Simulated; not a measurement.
Db, configuration [Rn] 5f14 6d3 7s2. Calculated with a radial shooting solver on a logarithmic mesh with Libxc functionals: scalar-relativistic Kohn-Sham, LDA (Slater exchange, VWN5 correlation), spin-polarised, spherical densities, finite nucleus; open shells are filled with parallel spins first (spin-orbit coupling, left out, can overturn this in heavy ions); Fermi nuclear charge, rms radius 5.96 fm (estimated from 0.836 A^(1/3) + 0.57 fm); hard spherical wall at 3 bohr.

Normalised radial functions P(r) = r R(r), r in bohr:

r,6p down,5f up
0.0005479,0.0016,0.0000
0.000725,0.0024,0.0000
0.0009592,0.0038,0.0000
0.001259,0.0057,0.0000
0.001666,0.0088,0.0000
0.002204,0.0134,0.0000
0.002916,0.0204,0.0000
0.003828,0.0303,0.0000
0.005065,0.0451,0.0000
0.006702,0.0658,0.0001
0.008797,0.0925,0.0002
0.01164,0.1260,0.0006
0.0154,0.1618,0.0016
0.02021,0.1889,0.0040
0.02675,0.1913,0.0101
0.03539,0.1442,0.0243
0.04682,0.0316,0.0555
0.06146,-0.1227,0.1151
0.08132,-0.2500,0.2219
0.1076,-0.2236,0.3776
0.1412,0.0040,0.5411
0.1869,0.2970,0.6247
0.2472,0.3259,0.4876
0.3245,-0.0380,0.0784
0.4294,-0.4717,-0.5141
0.5681,-0.4120,-0.9982
0.7517,0.1976,-1.1397
0.9867,0.8068,-0.9647
1.306,0.9985,-0.6493
1.727,0.7683,-0.3620
2.267,0.3944,-0.1614
3,0.0000,0.0000

6p down: eigenvalue -17.750 eV, 4 radial nodes at r = 0.0497, 0.141, 0.318, 0.696 bohr, <r> = 1.40 bohr, 90 % of the charge inside 1.99 bohr. 5f up: eigenvalue -3.289 eV, 1 radial node at r = 0.338 bohr, <r> = 0.913 bohr, 90 % of the charge inside 1.44 bohr.

Cost: the run behind this took 0.33 s (wall time) on one thread (processor not recorded).
